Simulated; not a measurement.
Saddle point of CH$_{4}$F$_{2}$Si, singlet (CH₄F₂Si ([CH3][SiH]([F])[F]) → CH₂F₂Si ([CH2][Si]([F])[F]) + H₂; bonds formed: H2–H4; bonds broken: Si1–H2, C3–H4), PBE0-D4/def2-TZVP structure:

Si1  (-0.447, 0.240, 0.463)
H2  (0.124, -1.327, 1.008)
C3  (0.450, 0.341, -0.992)
H4  (0.518, -1.069, 0.177)
F5  (-0.028, 0.958, 1.799)
F6  (-1.959, -0.190, 0.527)
H7  (-0.017, 0.114, -1.943)
H8  (1.358, 0.932, -1.039)
(Å)

Energies are electronic, without zero-point energy. Barriers and step energies count from the start structure reached by relaxing down the imaginary mode; all methods use the PBE0-D4 structures, on which another method's saddle can fall below an end. Basis: def2-TZVPP, with def2-QZVPP for the basis limit; cores frozen in the correlated methods. B3LYP uses VWN-RPA correlation. Extrapolation: Hartree–Fock as exp(−7.88 √X), correlation as X^−2.97.

```tsv
method	barrier (eV)	step energy (eV)
SPW92	3.407	3.107
PBE-D4	?	2.948
BLYP-D4	3.670	2.844
r2SCAN-D4	3.723	3.085
B97M-V	3.735	3.064
PBE0-D4	3.830	3.161
B3LYP-D4	3.882	3.039
r2SCAN0-D4	?	3.225
BHLYP-D4	4.193	3.270
CAM-B3LYP-D4	4.021	3.173
wB97X-V	?	3.217
wB97M-V	3.957	3.102
B2PLYP	3.957	3.090
PBE-QIDH	4.025	3.268
RPA on PBE	3.983	3.051
HF	4.666	3.411
MP2	3.998	3.128
CCSD	4.138	3.187
CCSD(T)	4.018	3.119
```

Fill in the withheld barriers. (To be estimated.)

Computed: r2SCAN0-D4 3.919; PBE-D4 3.557; wB97X-V 4.064 eV. Each is the energy of the saddle less that of the start structure, by the same method.

For comparison, the barrier by CCSD(T) at an estimated basis limit (MP2 extrapolated from triple and quadruple zeta, plus CCSD(T) − MP2 in triple zeta) is 3.990 eV.

T1 diagnostic: at most 0.014.

Labels in which every atom is bracketed show which atoms are joined, not bond orders.

For scale, one of the runs: CCSD(T)/def2-TZVPP, 191 basis functions, launched by `dft run in.yaml --threads 2 --pin off --events-out ev --progress --plain --max-ram 4352MiB`. Time: 25 s of wall clock on 2 CPU threads of an AMD EPYC 9R45; the host was shared. Peak host memory: 2.2 GiB.
